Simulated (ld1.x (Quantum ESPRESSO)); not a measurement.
# Pseudopotential generation for plutonium: TM, PBE, scalar-relativistic.

Pu, norm-conserving Troullier–Martins (Kleinman–Bylander form), made with ld1.x (Quantum ESPRESSO) 7.5 (PBE, scalar-relativistic). Core [Xe] 4f14 5d10, reference 5f6 6s2 6p6 6d1 7s1 7p0. Waves: 6s (bound): rc 2.10 bohr; 6p (bound): rc 2.50 bohr; 5f (bound): rc 1.70 bohr; 6d (bound): rc 2.50 bohr. Local part: the d channel. Core correction: a·sin(br)/r model core inside 1.55 bohr.

Occupied shells without a wave of their own: 7s. They enter only through the test configuration that unscreens the potential, and ld1.x also counts them in the model core charge.

Poles of the logarithmic derivatives, all-electron (AE) and pseudo (PS). s: poles at -3.4, 4.1 (AE) and -3.4, 2.3 (PS) Ry. p: poles at -1.1 (AE) and -1.1 (PS) Ry. d: poles at 1.6 (AE) and 1.6 (PS) Ry. f: poles at 0.1 (AE) and 0.1 (PS) Ry. Test radius 2.69 bohr.

* Cutoffs needed: 100 Ry and 110 Ry (the cutoffs (Ry, on a coarse ladder) from which the occupation-weighted sum of valence levels, in a spherical-Bessel basis at the reference potential, stays within 10 and 1 mRy of its value at 400 Ry)
* Ghost test: no extra level below or beside the all-electron valence levels (s, p, f, d tested) (spherical-Bessel basis up to 400 Ry, 20 bohr box)
* Largest excitation error: -2145 meV (all-electron minus pseudo) for 5f4 6s2 6p6 6d0 7s0 7p0, out of 7 test configurations

The potential misses its own reference levels by up to 0.5 eV. ld1.x takes every shell without a wave as core, so the model core holds the 7s electrons as well and exchange and correlation see them twice. This cancels in the reference configuration, but the file is broken for other ones, and its errors say nothing about a proper core correction.

Cost: the calculation behind this took 4.4 s of wall time on one thread (processor not recorded).
